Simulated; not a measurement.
The input (input.yaml):

```yaml
crystal:
  periodic: [false, false, false]
  atoms:
    - { symbol: Sn, position_ang: [0.0, 0.0, 0.0] }
    - { symbol: C, position_ang: [1.4021, 0.0, 1.8859] }
    - { symbol: H, position_ang: [0.4025, -0.3092, 2.2564] }
    - { symbol: H, position_ang: [2.1697, -0.7111, 2.2564] }
    - { symbol: H, position_ang: [1.6341, 1.0203, 2.2564] }
    - { symbol: H, position_ang: [1.889, 0.0, 0.442] }
    - { symbol: "N", position_ang: [-0.9891, 1.7136, -0.6993] }
    - { symbol: C, position_ang: [-2.4038, 1.6371, -1.0914] }
    - { symbol: H, position_ang: [-2.9564, 1.0069, -0.3637] }
    - { symbol: H, position_ang: [-2.8407, 2.6575, -1.1031] }
    - { symbol: H, position_ang: [-2.484, 1.1892, -2.1038] }
    - { symbol: C, position_ang: [-0.2673, 2.9904, -0.7971] }
    - { symbol: H, position_ang: [-0.3754, 3.3996, -1.8233] }
    - { symbol: H, position_ang: [-0.6886, 3.7112, -0.0656] }
    - { symbol: H, position_ang: [0.8081, 2.826, -0.5764] }
    - { symbol: H, position_ang: [-0.8195, -1.4198, -0.5794] }
basis:
  gaussian: { orbitals: def2-SVP }
hamiltonian:
  xc: b3lyp
  dispersion: d4
relax:
  f_tol: 0.15
  max_steps: 25
  restrain:
    - { distance: [1, 5], at: 1.11, k: 30.0 }
    - { distance: [0, 1], at: 3.35, k: 30.0 }
    - { distance: [0, 5], at: 2.94, k: 30.0 }
```

Command:

```bash
$ dft run input.yaml --threads 4 --pin off --max-ram 5120MiB --backend cpu --events-out ev --progress --plain --runs-dir out
```

Hardware: 4 threads of AMD EPYC 9B45 (Zen 5) (shared host).

Q: Roughly how long does this run take, and how much memory?

A: 32 s, with a peak of 0.43 GiB, for 19 ionic steps.
